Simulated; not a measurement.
`CO[SiH](Cl)SC` + NH₃ → `CO[SiH](N)Cl` + CH₃SH  (ligand exchange at the Si–S bond)

Gas-phase electronic energies from the program, PBE0-D4/def2-TZVP geometries. CCSD(T)/CBS adds triple-zeta CCSD(T) − MP2 to the extrapolated MP2 energy (def2 sets, frozen cores). This one scheme is used for every species. DFT in def2-TZVPP. B3LYP here is the variant with VWN-RPA as its local correlation; programs differ in this. One conformer a species, not always the lowest.

`CO[SiH](Cl)SC`:

```xyz
13

C     1.869    1.907    0.783
O     1.197    1.130   -0.186
Si   -0.014    0.095    0.120
Cl    0.565   -1.297    1.529
S    -0.469   -0.803   -1.726
C    -1.824   -1.872   -1.153
H     2.590    2.539    0.263
H     2.403    1.270    1.494
H     1.172    2.547    1.334
H    -1.192    0.759    0.729
H    -1.453   -2.639   -0.476
H    -2.610   -1.292   -0.669
H    -2.236   -2.346   -2.043
```

NH₃:

Z-matrix (Å, degrees):
```
N
H 1 1.013
H 1 1.013 2 107.1
H 1 1.013 2 107.1 3 -114.5
```

`CO[SiH](N)Cl`:

Z-matrix (Å, degrees):
```
C
O 1 1.411
H 1 1.091 2 108.1
H 1 1.094 2 111.0 3 -119.4
H 1 1.096 2 111.5 3 119.3
Si 2 1.631 1 124.2 3 -174.1
Cl 6 2.059 2 107.7 1 -58.8
N 6 1.690 2 112.8 1 -177.9
H 6 1.479 2 109.7 1 59.1
H 8 1.007 6 120.6 2 -77.4
H 8 1.007 6 121.3 2 73.6
```

CH₃SH:

```xyz
6

C     0.035   -0.447    0.200
S    -0.512    0.762   -1.025
H     1.120   -0.532    0.222
H    -0.382   -1.405   -0.112
H    -0.346   -0.211    1.193
H     0.085    1.833   -0.478
```

| level | ΔE (kJ/mol) | difference from CCSD(T)/CBS |
| --- | --- | --- |
| B3LYP-D4 | -3.6 | -1.1 |
| ωB97X-V | -6.1 | -3.6 |
| ωB97M-V | -6.1 | -3.6 |
| B2PLYP | -8.9 | -6.4 |
| r2SCAN | -3.1 | -0.6 |
| PBE0 | -3.3 | -0.8 |
| B3LYP | -12.1 | -9.6 |
| SCS-MP2/def2-TZVPP | -6.8 | -4.3 |
| CCSD/def2-TZVPP | -10.1 | -7.6 |
| CCSD(T)/def2-TZVPP | -6.1 | -3.6 |
| CCSD(T)/CBS | -2.5 | 0 |

Largest T1 diagnostic among the species: 0.011.

In def2-TZVPP, CCSD(T) changes the Hartree–Fock value by +16.1 kJ/mol (the triples alone add +3.9 kJ/mol) and MP2 changes it by +20.4 kJ/mol. The D4 term adds +8.6 kJ/mol with B3LYP and +4.9 kJ/mol with PBE0; it sums over pairs of atoms, weighted by their polarisabilities, and B3LYP, whose exchange is more repulsive, gets the larger term. From PBE to PBE0 (25 % exact exchange), in def2-TZVPP and without D4, ΔE moves by −3.4 kJ/mol.

CCSD(T)/CBS has its own doubt, a few kJ/mol and more with outer-core shells, so smaller differences from it don't rank the levels.

Wall times of runs on species here (4 to 13 atoms): PBE0-D4/def2-TZVPP single point (4 runs), 0.35 to 3.2 s each on 2 to 4 threads, plus one NVIDIA H100 GPU for one of the runs; B3LYP-D4/def2-TZVPP single point (4 runs), 0.5 to 5 s each on 2 to 4 threads, plus one NVIDIA H100 GPU for one of the runs; CCSD(T)/def2-TZVPP single point (4 runs), 1.4 s to 2.9 min each on 2 to 4 threads, plus one NVIDIA H100 GPU for one of the runs; PBE0-D4/def2-TZVP relaxation (4 runs), 2.4 to 87 s each on 2 to 4 threads, plus one NVIDIA H100 GPU for one of the runs. They ran on various AMD EPYC, Arm Neoverse and Intel Xeon processors. The hosts and some GPUs were shared with other jobs. The program was a development build.
